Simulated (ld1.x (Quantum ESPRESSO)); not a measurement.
## What the settings do to the TM potential of Po (Z = 84)

Base potential:

- Element: polonium (Po)
- Generator: ld1.x (Quantum ESPRESSO) 7.5
- Type: norm-conserving Troullier–Martins (Kleinman–Bylander form)
- Functional: PBEsol
- Relativity: scalar-relativistic
- Frozen core: [Xe] 4f14
- Valence charge: 16
- Reference configuration: 5d10 6s2 6p3 (charge +1)
- Partial waves: 6s (bound): rc 1.80 bohr; 6p (bound): rc 2.10 bohr; 5d (bound): rc 1.15 bohr
- Local potential: all-electron potential smoothed inside 0.95 bohr (lloc = -1)
- Core correction: a·sin(br)/r model core inside 0.80 bohr

All-electron outer shells of the reference configuration (PBEsol, scalar-relativistic, ld1.x):

```tsv
shell	level (eV)	outermost node (bohr)	outermost maximum (bohr)
5p	-114.74	0.47	0.83
5d	-41.76	0.50	0.99
6s	-25.06	0.96	1.77
6p	-13.02	1.10	2.24
```

Cutoffs, loose and tight: the cutoffs (Ry, on a coarse ladder) from which the occupation-weighted sum of valence levels, in a spherical-Bessel basis at the reference potential, stays within 10 and 1 mRy of its value at 400 Ry. They do not see the model core or the augmentation charge, which bear on the density cutoff. Test errors are all-electron minus pseudo excitation energies from the reference, over the configurations 5d10 6s2 6p4; 5d10 6s2 6p2; 5d10 6s2 6p1; 5d10 6s2 6p0; 5d10 6s0 6p6; 5d10 6s2 6p3.5; 5d10 6s2 6p4.3. A dash means not determined; rows that change the core or the reference have their own tests. The largest error is taken over the tests solved by every variant that gives reliable tests at all: 5d10 6s0 6p6; 5d10 6s2 6p0; 5d10 6s2 6p2; 5d10 6s2 6p3.5; 5d10 6s2 6p4; 5d10 6s2 6p4.3.

A true bound ghost makes a file unfit for plane-wave use even where its test errors are small: the radial tests pick states by their node count and pass the ghost by. Where a test does run into it, the solver fails or the error is huge.

```tsv
change	outcome	cutoff, loose	cutoff, tight	bound ghosts	largest test error (meV)
base	generated	100 Ry	140 Ry	s, p	-61
wave 6p (bound): rc 2.10 bohr becomes 6p (bound): rc 1.38 bohr	generated	260 Ry	over 300 Ry	s, p	-318
wave 6p (bound): rc 2.10 bohr becomes 6p (bound): rc 1.86 bohr	generated	100 Ry	140 Ry	s, p	-60
wave 6p (bound): rc 2.10 bohr becomes 6p (bound): rc 2.08 bohr	generated	100 Ry	140 Ry	s, p	-61
wave 6p (bound): rc 2.10 bohr becomes 6p (bound): rc 2.40 bohr	generated	100 Ry	140 Ry	s, p	-61
wave 6p (bound): rc 2.10 bohr becomes 6p (bound): rc 2.66 bohr	generated	100 Ry	120 Ry	s, p	-80
```

Task: What comes out with this change to the base: wave 6p (bound): rc 2.10 bohr becomes 6p (bound): rc 2.92 bohr?

Result: outcome: generated; cutoff, loose: 100 Ry; cutoff, tight: 140 Ry; bound ghosts: s, p; largest test error (meV): -131.

Task: What comes out with this change to the base: wave 6p (bound): rc 2.10 bohr becomes 6p (bound): rc 3.08 bohr?

Result: outcome: generated; cutoff, loose: 100 Ry; cutoff, tight: 140 Ry; bound ghosts: s, p; largest test error (meV): -173.

Task: What comes out with this change to the base: wave 6p (bound): rc 2.10 bohr becomes 6p (bound): rc 1.66 bohr?

Result: outcome: generated; cutoff, loose: 100 Ry; cutoff, tight: 160 Ry; bound ghosts: s, p; largest test error (meV): -60.

Reading the sweep of the p radius (base included, trends over the rows without a ghost): Bound ghosts are found at 1.38, 1.66, 1.86, 2.08, 2.1, 2.4, 2.66, 2.92, 3.08 bohr. Every judged row has one, so this setting neither creates nor removes them.

Timing: 9 timed runs behind this needed 1.4 to 2.2 s of wall time each (median 1.5 s), on one thread (processor not recorded).
